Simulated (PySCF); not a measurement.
Method: core-valence-separated Tamm–Dancoff BHandHLYP/aug-pcX-1 (pcseg-1 on H, def2-SVPD on Si, def2-SVPD on P) in PySCF, non-relativistic, gas phase, PBE0-D3(BJ)/def2-SVP geometry. The energies are unshifted.

Main lines of an unknown, eV (oscillator strength): C K: 285.1 (0.010), 285.1 (0.010), 285.6 (0.011), 285.7 (0.032), 285.7 (0.017). Listed: the first five lines at most of each edge with a tenth or more of its strongest line's intensity; roots within 0.03 eV on the same or equivalent atoms are summed. Only the lowest roots were sought, and the top ones are left out.

Problem. Which candidate gives them?
A. `[SiH3]P[SiH2]C1CCC1`
B. `C1[Si@@H](C)[Si@H](CC1)P`
C. `C=C(C)[SiH2]P[SiH2]C`

Solution. B. 

- `C[Si@@H]1CCC[Si@@H]1P`: C K: 285.1 (0.010), 285.1 (0.010), 285.6 (0.011), 285.7 (0.032), 285.7 (0.017). First C line listed at 285.1 eV, hole on the sp3 carbon bound to silicon.
- `[SiH3]P[SiH2]C1CCC1`: C K: 285.5 (0.017), 285.6 (0.011), 285.7 (0.009), 285.8 (0.010), 285.8 (0.011). First C line listed at 285.5 eV, hole on the sp3 carbon bound to silicon.
- `C=C(C)[SiH2]P[SiH2]C`: C K: 282.4 (0.057), 282.5 (0.062), 285.6 (0.008), 285.9 (0.030), 285.9 (0.010). First C line listed at 282.4 eV, hole on the terminal =CH2 carbon (1s→π*).

One conformer each; other structures than these candidates weren't tested.

Timing: 3 timed runs behind this (inputs of 20 atoms) took 86 to 96 s of wall time each, on one thread of Intel Xeon at 2.5 GHz. The hosts were shared with other jobs.
